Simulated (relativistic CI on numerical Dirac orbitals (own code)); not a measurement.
# Th21+: q coefficients and field-shift factors

Computed by Dirac-Coulomb-Breit CI, KLI orbitals optimised for each configuration, derivatives by finite differences, unscaled Slater integrals, QED left out (own radial code, finite nucleus).

Configurations in the expansion (outside the closed core [Kr] 4d10 4f14): 5s2 5p6 5d, 5s2 5p6 5f, 5s2 5p5 5d2, 5s2 5p6 6s, 5s 5p6 5d2, 5s2 5p5 5d 5f, 5s2 5p6 6p. Double excitations out of closed p, d and f shells are left out; levels of such configurations are missing from the list, as are those of other unlisted configurations, and high levels can miss mixing partners.

With x = (α/α₀)² − 1 an excitation energy changes as ω = ω₀ + qx; K = 2q/ω₀ is the relative enhancement. Terms are leading LS components, so labels can repeat. The field-shift factor is F = δν/δ⟨r²⟩ for the transition from the lowest level.

Lowest level 5s2 5p6 5d 2D_3/2.

| Level | ω₀ (cm⁻¹) | q (cm⁻¹) | K | F (GHz/fm²) |
| --- | --- | --- | --- | --- |
| 5s2 5p6 5d 2D_5/2 | 74256 | 74290 | 2 | 7.16 |
| 5s2 5p5 5d2 4D°_1/2 | 733568 | 40470 | 0.11 | 29.5 |
| 5s2 5p5 5d2 4D°_3/2 | 734285 | 33760 | 0.092 | 29.5 |
| 5s2 5p5 5d2 4F°_5/2 | 750511 | 35670 | 0.0951 | 30.1 |
| 5s2 5p5 5d2 4G°_7/2 | 760881 | 32560 | 0.0856 | 29.7 |
| 5s2 5p5 5d2 4P°_3/2 | 790929 | 42120 | 0.106 | 30.3 |
| 5s2 5p5 5d2 4D°_5/2 | 797507 | 103400 | 0.259 | 36.1 |
| 5s2 5p5 5d2 4D°_7/2 | 813226 | 108600 | 0.267 | 36.8 |
| 5s2 5p5 5d2 4G°_9/2 | 813780 | 105000 | 0.258 | 36.7 |
| 5s2 5p5 5d2 2D°_3/2 | 822684 | 107400 | 0.261 | 36 |
| 5s2 5p5 5d2 4P°_5/2 | 824868 | 107700 | 0.261 | 36.8 |
| 5s2 5p5 5d2 2H°_11/2 | 832002 | 110000 | 0.265 | 37.9 |
| 5s2 5p5 5d2 2G°_7/2 | 836613 | 104800 | 0.251 | 36.9 |
| 5s2 5p5 5d2 4P°_1/2 | 844433 | 107600 | 0.255 | 35.8 |
| 5s2 5p5 5d2 2F°_7/2 | 855467 | 107700 | 0.252 | 37.7 |
| 5s2 5p5 5d2 2D°_5/2 | 858646 | 107100 | 0.249 | 37.6 |
| 5s2 5p5 5d2 2D°_3/2 | 863550 | 106800 | 0.247 | 37.1 |
| 5s2 5p5 5d2 2G°_9/2 | 867506 | 111900 | 0.258 | 38.1 |
| 5s2 5p5 5d2 4G°_11/2 | 891815 | 171700 | 0.385 | 43.8 |
| 5s2 5p5 5d2 2F°_5/2 | 894873 | 103000 | 0.23 | 38.4 |
| 5s2 5p5 5d2 2D°_5/2 | 900008 | 176100 | 0.391 | 43.3 |
| 5s2 5p5 5d2 2F°_7/2 | 905502 | 169200 | 0.374 | 43.6 |
| 5s2 5p5 5d2 2G°_9/2 | 913437 | 170900 | 0.374 | 44 |

At this charge energies of transitions that change n are usually good to better than 1 %, and those within a shell (Δn = 0) to a few per cent.
